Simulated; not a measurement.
Reactions of C3H9AlO, SMILES `C[CH2][Al]([CH3])[OH]`.

Gas-phase electronic energies from the program, PBE0-D4/def2-TZVP geometries. CBS: MP2 limit from def2 TZ/QZ plus the TZ coupled-cluster correction, frozen cores. This one scheme is used for every species. DFT in def2-TZVPP. Triplets are unrestricted, without spin–orbit coupling. One conformer a species, not always the lowest.

```csv
reaction,ωB97M-V (kJ/mol),CCSD/CBS(def2) (kJ/mol),MP2/CBS(def2) (kJ/mol),PBE0-D4 (kJ/mol),CCSD(T)/CBS(def2) (kJ/mol)
`C[CH2][Al]([CH3])[OH]` + H₂ → `C[CH2][AlH][OH]` + CH₄,-23,-26,-18,-24,-22
`C[CH2][Al]([CH3])[OH]` + H₂ → `C[CH2][AlH][CH3]` + H₂O,126,123,133,119,126
`C[CH2][Al]([CH3])[OH]` + H₂O → `C[CH2][Al]([OH])[OH]` + CH₄,-145,-146,-147,-139,-144
`C[CH2][Al]([CH3])[OH]` + H₂ → `[CH3][Al]([CH3])[OH]` + CH₄,-88,-90,-84,-87,-86
`C[CH2][Al]([CH3])[OH]` + HCl → `C[CH2][Al]([OH])[Cl]` + CH₄,-179,-182,-185,-179,-180
`C[CH2][Al]([CH3])[OH]` + BH₃ → `[BH2][Al]([CH3])[CH2]C` + H₂O,177,172,182,160,171
`C[CH2][Al]([CH3])[OH]` → `[CH2]` (triplet) + `[CH3][Al]([CH3])[OH]`,419,406,429,415,417
`C[CH2][Al]([CH3])[OH]` + H–F → `[CH3][Al]([OH])[CH2]F` + CH₄,44,55,67,50,57
`C[CH2][Al]([CH3])[OH]` + NH₃ → `C[CH2][Al]([NH2])[OH]` + CH₄,-95,-99,-99,-92,-97
`C[CH2][Al]([CH3])[OH]` + H–F → `C[CH2][Al]([CH3])[F]` + H₂O,-54,-55,-52,-53,-54
```

Largest T1 diagnostic: 0.012, for `[CH3][Al]([OH])[CH2]F`.

Wall-clock times of runs on species here (2 to 15 atoms): PBE0-D4/def2-TZVPP single point (18 runs), 0.05 to 6.5 s each; PBE0-D4/def2-TZVP vibrational analysis (16 runs), 0.15 s to 4.7 min each. They ran on 2 to 4 threads of various AMD EPYC, Arm Neoverse and Intel Xeon processors (where recorded). Some hosts were shared, so the times are rough. The program was a development build.
